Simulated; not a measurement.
## Nudged elastic band run: CH₆N₂OSn

input.yaml

```yaml
crystal:
  periodic: [false, false, false]
  atoms:
    - { symbol: "N", position_ang: [-0.301208, 0.576896, 1.404017] }
    - { symbol: C, position_ang: [0.911521, 0.22398, 0.996718] }
    - { symbol: "N", position_ang: [1.142359, -0.7492, 0.13991] }
    - { symbol: Sn, position_ang: [0.57601, 0.23504, -1.922014] }
    - { symbol: O, position_ang: [-1.305886, 0.2818, -0.922265] }
    - { symbol: H, position_ang: [-0.385415, 1.396772, 2.013728] }
    - { symbol: H, position_ang: [-1.018901, 0.410893, 0.583545] }
    - { symbol: H, position_ang: [1.784234, 0.821986, 1.348648] }
    - { symbol: H, position_ang: [0.271146, -1.306368, 0.045909] }
    - { symbol: H, position_ang: [0.212073, -1.442967, -2.481103] }
    - { symbol: H, position_ang: [-1.820534, -0.505732, -1.186492] }
basis:
  gaussian: { orbitals: def2-SVP }
hamiltonian:
  xc: lda
neb:
  order_check: false
  images: 5
  f_tol: 0.5
  max_iterations: 60
  final_atoms:
    - { symbol: "N", position_ang: [-0.22307253, 0.28944755, 1.26266776] }
    - { symbol: C, position_ang: [0.80076903, 0.29517818, 0.28911791] }
    - { symbol: "N", position_ang: [0.88880665, -1.02007039, -0.35883996] }
    - { symbol: Sn, position_ang: [0.0925521, 0.65023477, -1.83295158] }
    - { symbol: O, position_ang: [-1.72046955, 0.50721788, -0.8924174] }
    - { symbol: H, position_ang: [-0.1020361, 1.04804024, 1.94249749] }
    - { symbol: H, position_ang: [-1.14257289, 0.40390569, 0.76484138] }
    - { symbol: H, position_ang: [1.7774463, 0.65827924, 0.66592628] }
    - { symbol: H, position_ang: [0.28669973, -1.69665544, 0.14367537] }
    - { symbol: H, position_ang: [1.8413474, -1.39158046, -0.48300172] }
    - { symbol: H, position_ang: [-2.43407115, 0.19910274, -1.48091451] }
  initial_path:
    images:
      - { positions_ang: [[-0.301208, 0.576896, 1.404017], [0.911521, 0.22398, 0.996718], [1.142359, -0.7492, 0.13991], [0.57601, 0.23504, -1.922014], [-1.305886, 0.2818, -0.922265], [-0.385415, 1.396772, 2.013728], [-1.018901, 0.410893, 0.583545], [1.784234, 0.821986, 1.348648], [0.271146, -1.306368, 0.045909], [0.212073, -1.442967, -2.481103], [-1.820534, -0.505732, -1.186492]] }
      - { positions_ang: [[-0.22996184, 0.53283446, 1.45027614], [0.90301944, 0.23712828, 0.83744774], [1.03123347, -0.84591158, 0.07570644], [0.48127515, 0.29686059, -1.77510309], [-1.45186797, 0.27308156, -1.18489368], [-0.28104307, 1.43337754, 1.95157892], [-1.03319084, 0.39711104, 0.76371108], [1.84218531, 0.74910807, 1.15895048], [0.17364718, -1.38294198, 0.13113152], [0.49317679, -1.17476651, -2.08272059], [-1.86307463, -0.57278146, -1.30548397]] }
      - { positions_ang: [[-0.15871567, 0.48877292, 1.49653528], [0.89451789, 0.25027656, 0.67817748], [0.92010794, -0.94262317, 0.01150289], [0.3865403, 0.35868117, -1.62819217], [-1.59784994, 0.26436312, -1.44752236], [-0.17667113, 1.46998307, 1.88942983], [-1.04748068, 0.38332907, 0.94387715], [1.90013663, 0.67623015, 0.96925297], [0.07614835, -1.45951596, 0.21635403], [0.77428058, -0.90656601, -1.68433818], [-1.90561526, -0.63983092, -1.42447593]] }
      - { positions_ang: [[-0.08746951, 0.44471138, 1.54279442], [0.88601633, 0.26342484, 0.51890723], [0.80898242, -1.03933475, -0.05270067], [0.29180546, 0.42050176, -1.48128126], [-1.74383191, 0.25564468, -1.71015103], [-0.0722992, 1.50658861, 1.82728075], [-1.06177052, 0.36954711, 1.12404323], [1.95808794, 0.60335222, 0.77955545], [-0.02135047, -1.53608995, 0.30157655], [1.05538437, -0.63836552, -1.28595577], [-1.9481559, -0.70688038, -1.5434679]] }
      - { positions_ang: [[-0.13267052, 0.39295677, 1.44941887], [0.85760057, 0.27400929, 0.44231079], [0.83559049, -1.03291329, -0.1547471], [0.22538767, 0.49707943, -1.5985047], [-1.73604446, 0.33950241, -1.43757316], [-0.0822115, 1.35373915, 1.86568633], [-1.08870464, 0.38099997, 1.00430928], [1.89787406, 0.62166123, 0.74167906], [0.08133293, -1.58961178, 0.24894282], [1.31737204, -0.88943717, -1.01830442], [-2.11012765, -0.40488601, -1.52261677]] }
      - { positions_ang: [[-0.17787152, 0.34120216, 1.35604331], [0.8291848, 0.28459373, 0.36571435], [0.86219857, -1.02649184, -0.25679353], [0.15896988, 0.5736571, -1.71572814], [-1.728257, 0.42336015, -1.16499528], [-0.0921238, 1.20088969, 1.90409191], [-1.11563877, 0.39245283, 0.88457533], [1.83766018, 0.63997023, 0.70380267], [0.18401633, -1.64313361, 0.19630909], [1.57935972, -1.14050881, -0.75065307], [-2.2720994, -0.10289163, -1.50176564]] }
      - { positions_ang: [[-0.22307253, 0.28944755, 1.26266776], [0.80076903, 0.29517818, 0.28911791], [0.88880665, -1.02007039, -0.35883996], [0.0925521, 0.65023477, -1.83295158], [-1.72046955, 0.50721788, -0.8924174], [-0.1020361, 1.04804024, 1.94249749], [-1.14257289, 0.40390569, 0.76484138], [1.7774463, 0.65827924, 0.66592628], [0.28669973, -1.69665544, 0.14367537], [1.8413474, -1.39158046, -0.48300172], [-2.43407115, 0.19910274, -1.48091451]] }
```

Launched with:

```bash
$ dft run input.yaml --threads 2 --pin off --max-ram 3072MiB --backend cpu --events-out ev --progress --plain --runs-dir out
```

Output, in part (warnings, iteration lines, the closing report on the highest movable image, with atoms numbered from 0):

```
NEB end point (image 0): max|allowed force component| = 9.541e-3 eV/Å (the criterion of neb.relax_end_points is 1.000e-1)
NEB end point (image 6): max|allowed force component| = 1.369e-2 eV/Å (the criterion of neb.relax_end_points is 1.000e-1)
NEB iter   1: max|band force component| = 1.351e1 eV/Å  barrier→ = 5.9462 eV  barrier← = 5.9636 eV  Δτ_max = 0.1972 Å  (224 SCF iters)
NEB iter   2: max|band force component| = 4.352e0 eV/Å  barrier→ = 2.7460 eV  barrier← = 2.7634 eV  Δτ_max = 0.2000 Å  (189 SCF iters)
NEB iter   3: max|band force component| = 2.176e0 eV/Å  barrier→ = 1.9196 eV  barrier← = 1.9370 eV  Δτ_max = 0.1930 Å  (173 SCF iters)
NEB iter   4: max|band force component| = 8.604e-1 eV/Å  barrier→ = 1.5364 eV  barrier← = 1.5538 eV  Δτ_max = 0.2000 Å  (178 SCF iters)
NEB iter   5: max|band force component| = 5.494e-1 eV/Å  barrier→ = 1.3390 eV  barrier← = 1.3564 eV  Δτ_max = 0.1966 Å  (168 SCF iters)
NEB iter   6: max|band force component| = 6.519e-1 eV/Å  barrier→ = 1.2413 eV  barrier← = 1.2587 eV  Δτ_max = 0.0601 Å  (171 SCF iters)
NEB iter   7: max|band force component| = 5.829e-1 eV/Å  barrier→ = 1.2195 eV  barrier← = 1.2369 eV  CI = image 3  Δτ_max = 0.0995 Å  (164 SCF iters)
NEB iter   8: max|band force component| = 1.079e0 eV/Å  barrier→ = 1.2728 eV  barrier← = 1.2902 eV  CI = image 3  Δτ_max = 0.0503 Å  (166 SCF iters)
NEB iter   9: max|band force component| = 3.416e-1 eV/Å  barrier→ = 1.2631 eV  barrier← = 1.2805 eV  CI = image 3  Δτ_max = 0.0000 Å  (330 SCF iters)
Total energy: -11929.20089994 eV, -438.3900471700 hartree
Atom 0 at    -0.275691     0.452391     1.324404 Å, force    -0.228443     0.186043     0.339917 eV/Å
Atom 1 at     0.883433     0.189188     0.637175 Å, force     0.230916     0.052277    -0.103996 eV/Å
Atom 2 at     1.104788    -1.007309     0.053055 Å, force     0.098035    -0.077501    -0.091653 eV/Å
Atom 3 at     0.357920     0.555069    -1.804672 Å, force    -0.042450    -0.043883     0.057974 eV/Å
Atom 4 at    -1.547027     0.410581    -1.021175 Å, force     0.104912     0.074290    -0.003081 eV/Å
Atom 5 at    -0.271169     1.364312     1.802430 Å, force    -0.014740    -0.134778    -0.092832 eV/Å
Atom 6 at    -1.107072     0.361125     0.681441 Å, force    -0.013491     0.011283    -0.067753 eV/Å
Atom 7 at     1.775340     0.821928     0.840666 Å, force    -0.084031    -0.073286    -0.038375 eV/Å
Atom 8 at     0.322777    -1.650159     0.288384 Å, force    -0.022599     0.065393    -0.005353 eV/Å
Atom 9 at     0.838378    -1.203857    -1.368479 Å, force     0.022534    -0.006793    -0.004052 eV/Å
Atom 10 at    -2.016278    -0.350170    -1.412627 Å, force    -0.050644    -0.053045     0.009205 eV/Å
Dipole moment:    -0.165153     0.046920     0.026712 e Å
```

The run converged. The threshold of 0.5 eV/Å is loose, so the images may lie well off the minimum-energy path. The order of the stationary point at the top wasn't checked. The orbitals stay closed-shell, which can raise the energy where a bond breaks towards radicals; this wasn't checked here.

Final band (atoms are numbered from 1 in the order of the input):

```csv
image,path coordinate (Å),energy (kcal/mol),Sn4–H10 (Å),C2–Sn4 (Å),N3–H10 (Å)
0,0.00,0.0,1.81,2.94,2.87
1,0.59,3.4,1.78,2.76,2.55
2,1.18,15.0,1.78,2.64,2.08
3,1.77,29.1,1.87,2.52,1.46
4,2.40,11.7,2.25,2.30,1.05
5,3.02,3.8,2.67,2.29,1.02
6,3.65,-0.4,3.01,2.27,1.03
```

The run took 37 s on 2 threads of Intel(R) Xeon(R) 6975P-C (Granite Rapids), on a shared host, peak memory 0.19 GiB.
